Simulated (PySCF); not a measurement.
Positional isomers: benzene trifluoromethyl+boryl. Isolated molecules, 0 K electronic values unless said otherwise. One relaxed conformer stands for each flexible species; it need not be the lowest. Strings in code marks are SMILES.

The LUMO from two functionals at the same geometries (r2SCAN-D4/def2-SVP), both in PySCF: PBE-D3(BJ)/def2-TZVP and r2SCAN-D4/def2-TZVP. 

| species | PBE-D3(BJ)/def2-TZVP (eV) | r2SCAN-D4/def2-TZVP (eV) |
|---|---|---|
| `Bc1ccc(C(F)(F)F)cc1` | -3.39 | -3.20 |
| `Bc1cccc(C(F)(F)F)c1` | -3.31 | -3.11 |
| `Bc1ccccc1C(F)(F)F` | -1.93 | -1.79 |

Over these rows, drawn at random from the members with no instability flagged (it was tested for open shells, ions and some series alone), PBE minus r2SCAN-D4: mean -0.18 eV, from -0.20 eV to -0.15 eV.
